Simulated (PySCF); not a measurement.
This PySCF input asks for the NMR shieldings of `C(/C(=C/C)B(Cl)Cl)=N\C`, C$_{5}$H$_{8}$BCl$_{2}$N; the geometry comes from GFN2-xTB.

```python
import basis_set_exchange as bse
import numpy as np
from pyscf import gto, dft
from pyscf.prop import nmr

atoms = """
C     2.524273   -1.044978    0.168052
C     1.081963   -0.735655    0.038651
C     0.470859    0.470427    0.113104
C    -0.987395    0.476753   -0.086312
N    -1.643961   -0.584995   -0.265390
C    -3.055976   -0.535479   -0.451717
B     1.162443    1.836916    0.390940
Cl    0.346843    3.325275    0.059769
Cl    2.738431    1.973162    1.076671
H     3.152487   -0.247669   -0.219340
H     2.758692   -1.976012   -0.342285
H     2.773144   -1.170085    1.223296
H     0.426710   -1.579982   -0.140768
H    -1.472198    1.461622   -0.064690
H    -3.471058    0.481524   -0.420652
H    -3.288987   -0.995099   -1.413575
H    -3.523267   -1.143693    0.324336
"""
names = dict.fromkeys(["C", "N", "B", "Cl", "H"], "pcSseg-1")
basis = {el: gto.basis.parse(bse.get_basis(n, elements=[el], fmt="nwchem")) for el, n in names.items()}
mol = gto.M(atom=atoms, basis=basis, charge=0, verbose=0)
mf = dft.RKS(mol, xc="PBE0")
mf.grids.level = 2
mf.grids.alignment = dft.numint.BLKSIZE   # the property module wants whole blocks of grid points
mf.conv_tol = 1e-9
mf.kernel()

calc = nmr.RKS(mf)   # GIAO
C = mf.mo_coeff
Co = C[:, mf.mo_occ > 0]
resp = mf.gen_response(singlet=True, hermi=2)
def vind(x):   # induced exchange potential for any number of trial vectors
    d = np.einsum("pi,xij,qj->xpq", C, 2 * x.reshape(-1, C.shape[1], Co.shape[1]), Co, optimize=True)
    return np.einsum("xpq,pi,qj->xij", resp(d - d.transpose(0, 2, 1)), C, Co, optimize=True).ravel()
mo1, _ = nmr.rhf.solve_mo1(calc, with_cphf=vind)
sigma = calc.kernel(mo1)
for i, s in enumerate(sigma):   # ppm
    w = np.linalg.eigvalsh((s + s.T) / 2)
    print("%2d %-2s iso %8.1f  s11 %8.1f  s22 %8.1f  s33 %8.1f" % (i, mol.atom_pure_symbol(i), w.mean(), *w))
```

Q: What does it print?

A: 
```
 0 C  iso    163.9  s11    147.6  s22    168.0  s33    176.2
 1 C  iso     12.0  s11   -104.0  s22    -26.1  s33    166.1
 2 C  iso     48.2  s11    -55.0  s22     39.5  s33    160.2
 3 C  iso     23.2  s11    -78.9  s22     48.3  s33    100.1
 4 N  iso    -92.5  s11   -459.7  s22    -91.8  s33    274.0
 5 C  iso    135.8  s11    110.2  s22    119.6  s33    177.4
 6 B  iso     47.4  s11     20.4  s22     35.7  s33     86.2
 7 Cl iso    697.9  s11    432.0  s22    735.3  s33    926.3
 8 Cl iso    672.0  s11    433.0  s22    681.7  s33    901.3
 9 H  iso     28.7  s11     23.2  s22     30.2  s33     32.8
10 H  iso     29.4  s11     24.8  s22     27.9  s33     35.5
11 H  iso     29.4  s11     25.2  s22     28.2  s33     34.6
12 H  iso     22.6  s11     19.0  s22     21.1  s33     27.8
13 H  iso     23.2  s11     19.4  s22     20.8  s33     29.5
14 H  iso     28.4  s11     25.8  s22     27.5  s33     31.9
15 H  iso     27.7  s11     24.6  s22     26.4  s33     32.1
16 H  iso     27.7  s11     24.6  s22     26.4  s33     32.1
```

These numbers come from an equivalent density-fitted implementation of the same equations, which agrees with the script to about 0.01 ppm for H and up to a few tenths of a ppm for heavy atoms, so last digits may differ.

Size and cost of the density-fitted run: 207 basis functions, 73 s wall time on 1 thread of an Arm Neoverse N1, shared host; peak memory 0.93 GiB.
